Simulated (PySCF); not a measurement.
# Rn²⁺: ionisation energy

Rn²⁺ [Xe] 4f14 5d10 6s2 6p4 (3P) → Rn³⁺ [Xe] 4f14 5d10 6s2 6p3 (4S), as a difference of total energies. All numbers are calculated (PySCF 2.14, scalar relativity by spin-free X2C-1e, in x2c-TZVPPall (11s7p6d3f, 83 functions)). Correlated levels: valence: [Xe] 4f14 5d10 frozen; valence and next inner shell: [Kr] 4d10 4f14 frozen. The calculations carry no spin-orbit coupling.

| method | ionisation energy (eV) |
| --- | --- |
| UHF | 27.557 |
| LDA | 29.076 |
| PBE | 28.692 |
| PBE0 | 28.704 |
| r2SCAN | 28.623 |
| TPSSh | 28.670 |
| revPBE | 28.583 |
| HSE06 | 28.738 |
| ROHF | 27.511 |
| MP2 (valence) | 28.167 |
| SCS-MP2 (valence) | 28.230 |
| MP2 (valence and next inner shell) | 28.344 |
| SCS-MP2 (valence and next inner shell) | 28.336 |

**Question.** How much does correlation contribute at MP2 (valence and next inner shell)?

**Answer.** 28.344 − (27.557) = 0.787 eV, measured against UHF.

Spin-orbit coupling is strong in these open shells (close to jj coupling). The scalar numbers leave it out and a first-order estimate fails, so it can dominate the gap to the real levels.

Errors of the correlated levels include the incompleteness of this basis and the frozen core.

For comparison: 29.4 ± 1 eV (semi-empirical (NIST evaluation); NIST Atomic Spectra Database, ionization energies).
